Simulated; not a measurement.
Reaction (redistribution): `FC[O][SnH3]` + `[CH3][GaH][NH]CF` → `FC[NH][SnH3]` + `[CH3][GaH][O]CF`

Calculated with an electronic-structure code (gas phase, PBE0-D4/def2-TZVP geometries, no zero-point term in ΔE). CCSD(T)/CBS is the MP2 limit (def2-TZVPP, def2-QZVPP) plus CCSD(T) − MP2 in def2-TZVPP, frozen cores. DFT in def2-TZVPP. B3LYP here is the variant with VWN-RPA as its local correlation; programs differ in this. def2 core potentials past Kr. For Ga, Sn outer-core shells are correlated without core-valence functions, which leaves a few kJ/mol of doubt a bond. Scalar relativity is left out up to krypton. One conformer a species, not always the lowest.

```json
{"level": "PBE-D4", "ΔE (kJ/mol)": "6.4", "difference from CCSD(T)/CBS": "-3.2"}
{"level": "r2SCAN-D4", "ΔE (kJ/mol)": "6.8", "difference from CCSD(T)/CBS": "-2.8"}
{"level": "PBE0-D4", "ΔE (kJ/mol)": "5.9", "difference from CCSD(T)/CBS": "-3.7"}
{"level": "B3LYP-D4", "ΔE (kJ/mol)": "6.1", "difference from CCSD(T)/CBS": "-3.5"}
{"level": "ωB97X-V", "ΔE (kJ/mol)": "5.7", "difference from CCSD(T)/CBS": "-3.9"}
{"level": "ωB97M-V", "ΔE (kJ/mol)": "5.4", "difference from CCSD(T)/CBS": "-4.2"}
{"level": "B2PLYP", "ΔE (kJ/mol)": "5.8", "difference from CCSD(T)/CBS": "-3.8"}
{"level": "PBE", "ΔE (kJ/mol)": "6.6", "difference from CCSD(T)/CBS": "-3.0"}
{"level": "r2SCAN", "ΔE (kJ/mol)": "6.8", "difference from CCSD(T)/CBS": "-2.8"}
{"level": "PBE0", "ΔE (kJ/mol)": "6.1", "difference from CCSD(T)/CBS": "-3.5"}
{"level": "B3LYP", "ΔE (kJ/mol)": "6.5", "difference from CCSD(T)/CBS": "-3.1"}
{"level": "HF/def2-TZVPP", "ΔE (kJ/mol)": "4.7", "difference from CCSD(T)/CBS": "-4.9"}
{"level": "MP2/def2-TZVPP", "ΔE (kJ/mol)": "4.3", "difference from CCSD(T)/CBS": "-5.3"}
{"level": "SCS-MP2/def2-TZVPP", "ΔE (kJ/mol)": "4.6", "difference from CCSD(T)/CBS": "-5.0"}
{"level": "CCSD/def2-TZVPP", "ΔE (kJ/mol)": "4.6", "difference from CCSD(T)/CBS": "-5.0"}
{"level": "CCSD(T)/def2-TZVPP", "ΔE (kJ/mol)": "4.5", "difference from CCSD(T)/CBS": "-5.1"}
{"level": "HF/def2-QZVPP", "ΔE (kJ/mol)": "5.6", "difference from CCSD(T)/CBS": "-4.0"}
{"level": "MP2/def2-QZVPP", "ΔE (kJ/mol)": "7.5", "difference from CCSD(T)/CBS": "-2.1"}
{"level": "SCS-MP2/def2-QZVPP", "ΔE (kJ/mol)": "7.5", "difference from CCSD(T)/CBS": "-2.1"}
{"level": "HF/CBS(def2)", "ΔE (kJ/mol)": "5.8", "difference from CCSD(T)/CBS": "-3.8"}
{"level": "MP2/CBS(def2)", "ΔE (kJ/mol)": "9.4", "difference from CCSD(T)/CBS": "-0.2"}
{"level": "CCSD/CBS(def2)", "ΔE (kJ/mol)": "9.7", "difference from CCSD(T)/CBS": "0.1"}
{"level": "CCSD(T)/CBS", "ΔE (kJ/mol)": "9.6", "difference from CCSD(T)/CBS": "0"}
```

Largest T1 diagnostic among the species: 0.013.

CCSD(T)/CBS has its own doubt, a few kJ/mol and more with outer-core shells, so smaller differences from it don't rank the levels.

Wall-clock times of runs on species here (9 to 12 atoms): PBE-D4/def2-TZVPP single point (4 runs), 1.4 to 3.1 s each; B3LYP-D4/def2-TZVPP single point (4 runs), 2.2 to 6 s each; B97M-V/def2-TZVPP single point, 7.5 s; wB97M-V/def2-TZVPP single point (4 runs), 4.9 to 15 s each; PBE0-D4/def2-TZVP relaxation (4 runs), 38 to 87 s each; CCSD(T)/def2-TZVPP single point (4 runs), 62 s to 6.5 min each. They ran on 4 threads of Arm Neoverse V1 or Intel Xeon Platinum 8488C (where recorded). Some hosts were shared, and the program was a development build.
